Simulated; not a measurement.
Consider the ligand exchange at the Hf–N bond: `CC(C)[NH][Hf]([F])([Cl])[Cl]` + NH₃ → `[NH2][Hf]([F])([Cl])[Cl]` + `CC(C)N`.

Program: an electronic-structure code. Geometries: PBE0-D4/def2-TZVP. ΔE: electronic, gas phase. CCSD(T)/CBS adds triple-zeta CCSD(T) − MP2 to the extrapolated MP2 energy (def2 sets, frozen cores). This one scheme is used for every species. DFT in def2-TZVPP. def2 core potentials past Kr. For Hf outer-core shells are correlated without core-valence functions, which leaves a few kJ/mol of doubt a bond. Each species was taken in one conformer, which may not be the lowest.

CCSD(T)/CBS gives +2.8 kcal/mol.

Problem. Another level gave +2.0 kcal/mol. Which?
A. RPA@PBE/def2-TZVPP
B. r2SCAN0/def2-TZVPP
C. B97M-V/def2-TZVPP
D. CAM-B3LYP/def2-TZVPP

Solution. C. B97M-V 2.0, CAM-B3LYP -0.5, RPA@PBE/def2-TZVPP 3.5, r2SCAN0 0.9 kcal/mol.

Largest T1 diagnostic among the species: 0.014.

In def2-TZVPP, CCSD(T) changes the Hartree–Fock value by +5.2 kcal/mol (the triples alone add +0.9 kcal/mol) and MP2 changes it by +6.0 kcal/mol. Leaving LDA and LC-ωPBE aside and taking each functional with its dispersion term where it has one, the values, not all of them listed here, spread over 1.0 kcal/mol, from B2PLYP to BLYP-D4. LDA lies +1.8 kcal/mol from PBE without D4. The D4 term adds +2.6 kcal/mol with B3LYP and +1.6 kcal/mol with PBE0; it sums over pairs of atoms, weighted by their polarisabilities, and B3LYP, whose exchange is more repulsive, gets the larger term.

B3LYP here is the variant with VWN-RPA as its local correlation; programs differ in this.

CCSD(T)/CBS has its own doubt, a few kJ/mol and more with outer-core shells, so smaller differences from it don't rank the levels.

Wall-clock times of runs on species here (4 to 16 atoms): LC-wPBE/def2-TZVPP single point (3 runs), 0.75 to 3.2 s each on 2 to 4 threads, plus one NVIDIA H100 GPU for one of the runs; PBE0-D4/def2-TZVP vibrational analysis (4 runs), 7.5 s to 2.4 min each on 2 to 4 threads, plus one NVIDIA H100 GPU for one of the runs. They ran on various AMD EPYC, Arm Neoverse and Intel Xeon processors. The hosts and some GPUs were shared, so the times are rough. The program was a development build.
